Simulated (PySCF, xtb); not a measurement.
CI₃, SMILES I[C+](I)I, charge +1.

Harmonic wavenumbers (cm⁻¹) from GFN2-xTB in xtb 6.7.1 at its own minimum, in rising order: 111, 112, 224, 311, 770, 771.

Task: What does PySCF with PBE0-D3(BJ)/def2-SVP give at its own minimum? (Estimate from the structure and the level; the computed values follow.)

Result: 125, 125, 226, 368, 775, 775. Paired by order, the mean absolute difference is 16 cm⁻¹ and the zero-point energies are 3.3 and 3.4 kcal/mol.
